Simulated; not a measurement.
Species: the radium ion Ra3+. Configuration: [Hg] 6p5 (the NIST ground configuration).

All-electron calculation, scalar-relativistic Kohn-Sham, LDA (Slater exchange, Perdew-Wang correlation), spin-polarised, spherical densities, point nucleus; open shells are filled with parallel spins first (spin-orbit coupling, left out, can overturn this in heavy ions). Program: a radial shooting solver on a logarithmic mesh with Libxc functionals.

Energy parts (hartree):
total: -24959.6981
kinetic: 28871.8257
electron-nucleus: -62732.1939
Hartree: 9323.5107
exchange-correlation: -422.8406

Orbitals (lengths in bohr, moments of r in powers of bohr; r(max) is where P^2 peaks):
\begin{tabular}{lrrrr}
orbital & occ. & eigenvalue (hartree) & r(max) & <r^2> \\ \hline
1s up & 1 & -3828.921 & 0.008778 & 0.0002961 \\
1s down & 1 & -3828.919 & 0.008778 & 0.0002961 \\
2s up & 1 & -704.4591 & 0.05165 & 0.004451 \\
2s down & 1 & -704.4584 & 0.05165 & 0.004451 \\
2p up & 3 & -593.6620 & 0.04365 & 0.003898 \\
2p down & 3 & -593.6610 & 0.04365 & 0.003898 \\
3s up & 1 & -175.4170 & 0.1459 & 0.02854 \\
3s down & 1 & -175.4161 & 0.1459 & 0.02854 \\
3p up & 3 & -144.3101 & 0.1476 & 0.03015 \\
3p down & 3 & -144.3092 & 0.1476 & 0.03015 \\
3d up & 5 & -115.4928 & 0.1204 & 0.02503 \\
3d down & 5 & -115.4920 & 0.1204 & 0.02503 \\
4s up & 1 & -43.69253 & 0.3259 & 0.1335 \\
4s down & 1 & -43.69123 & 0.3259 & 0.1335 \\
4p up & 3 & -33.51715 & 0.3465 & 0.1546 \\
4p down & 3 & -33.51576 & 0.3465 & 0.1546 \\
4d up & 5 & -22.66980 & 0.3504 & 0.1702 \\
4d down & 5 & -22.66828 & 0.3504 & 0.1702 \\
4f up & 7 & -10.93708 & 0.3076 & 0.1772 \\
4f down & 7 & -10.93548 & 0.3076 & 0.1772 \\
5s up & 1 & -9.82161 & 0.6878 & 0.5971 \\
5s down & 1 & -9.81824 & 0.6878 & 0.5970 \\
5p up & 3 & -6.77152 & 0.7647 & 0.7646 \\
5p down & 3 & -6.76773 & 0.7647 & 0.7640 \\
5d up & 5 & -3.44769 & 0.8812 & 1.126 \\
5d down & 5 & -3.44126 & 0.8809 & 1.122 \\
5f up & 0 & -0.69836 & 1.363 & 4.295 \\
5f down & 0 & -0.68065 & 1.350 & 4.330 \\
6s up & 1 & -2.16859 & 1.506 & 3.010 \\
6s down & 1 & -2.14700 & 1.503 & 3.004 \\
6p up & 3 & -1.45482 & 1.797 & 4.430 \\
6p down & 2 & -1.43148 & 1.795 & 4.449 \\
7s up & 0 & -0.73216 & 3.324 & 13.73 \\
7s down & 0 & -0.72362 & 3.343 & 13.93 \\
\end{tabular}

The highest occupied level is 6p down at -38.953 eV. The density falls to 0.001 e/bohr^3 at r = 3.73 bohr. Summed over all electrons, <r^2> = 51.12 bohr^2, which gives a Langevin (diamagnetic) susceptibility term of -40.5 x 10^-6 cm^3/mol. For comparison, the ionisation energy in NIST's Atomic Spectra Database is 41 eV (theoretical). In exact Kohn-Sham theory the highest level is minus the ionisation energy, but local and semilocal functionals leave it too shallow, through self-interaction and a potential that decays too fast; potentials with the right tail come closer. Spin moment in Bohr magnetons: 1.

Cost: the calculation behind this took 0.43 s (wall time) on one thread (processor not recorded).
